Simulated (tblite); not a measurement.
Compound: C₅H₉N₂ (doublet state).
Z-matrix (Å and degrees, GFN2-xTB geometry), rows numbered from 1:
```
C 
N   1  1.3434
C   2  1.4289  1  125.33
C   3  1.5132  2  109.20  1   172.17
N   4  1.2873  3  114.97  2    -0.12
C   4  1.4402  3  119.17  2   179.70
C   6  1.3417  4  126.59  3    -1.68
H   1  1.0695  2  119.25  3  -178.71
H   1  1.0717  2  119.55  3     5.40
H   2  1.0170  1  122.40  3   171.12
H   3  1.0974  2  110.49  1   -67.95
H   3  1.0969  2  111.05  1    51.49
H   5  1.0162  4  114.13  3   179.85
H   6  1.0847  4  114.70  3   178.26
H   7  1.0760  6  122.68  4    -0.23
H   7  1.0759  6  121.06  4   179.91
```

Computed geometry: GFN2-xTB, gas phase. This method treats the open shell by occupation alone, without spin polarisation.

Take the most abundant isotopes and a rigid rotor. The values belong to one conformer with, in the numbering `[H]/[N:5]=[C:4](/[CH2:3][NH:2][CH2:1])[CH:6]=[CH2:7]`, H–C1–N2–C3 -179° and 5°, C1–N2–C3–C4 172°, N2–C3–C4–N5 0°, C3–C4–C6–C7 -2°.

(1) Give the principal moments of inertia and the rotational constants in MHz.

(2) What kind of rotor is it?

(3) What does the inertial defect say?

(4) Give the other two planar moments, Paa and Pbb, and the rms extents of the mass along the axes.

(5) Where do the levels up to J = 3 lie, in MHz?

Answers

(1) Ia = 89.11, Ib = 325.85, Ic = 411.53 u·Å²; 505379 MHz·u·Å²/I gives A = 5671, B = 1551, C = 1228 MHz.

(2) An asymmetric top; Ray's κ = -0.855.

(3) Not planar: Δ = Ic − Ia − Ib = -3.43 u·Å². For a rigid frame Δ = −2 Σ m c², so Σ m c² = 1.72 u·Å² lies off the ab plane: 1.61 from hydrogen and 0.11 from heavier atoms. The atom farthest from that plane is 0.92 Å away.

(4) Paa = Σ m a² = (Ib + Ic − Ia)/2 = 324.14 and Pbb = Σ m b² = (Ia + Ic − Ib)/2 = 87.39 u·Å². With the mass M = 97.08 u, the rms extents √(P/M) along a, b and c are 1.83, 0.95, 0.13 Å.

(5) Above 0(0,0):
J = 1: 1(0,1) 2779, 1(1,1) 6899, 1(1,0) 7222
J = 2: 2(0,2) 8319, 2(1,2) 12134, 2(1,1) 13103, 2(2,1) 25464, 2(2,0) 25482
J = 3: 3(0,3) 16583, 3(1,3) 19976, 3(1,2) 21913, 3(2,2) 33801, 3(2,1) 33892, 3(3,1) 55221, 3(3,0) 55222
Those of J = 1 are B + C, A + C and A + B.

For this open shell read J as N, the rotation without spin; fine and hyperfine splittings come on top. Its GFN2-xTB frequencies are all real (lowest 28 cm⁻¹). No vibrational averaging or centrifugal distortion is included, and the geometry carries the error of its method.

Wall time of the runs with 16 atoms in the input: GFN2-xTB harmonic vibrations run, 0.47 s; GFN2-xTB geometry optimisation, 0.51 s. They ran on one thread of Arm Neoverse V1. Each time covers all that its run computed. The hosts were shared with other jobs, which can slow a run.
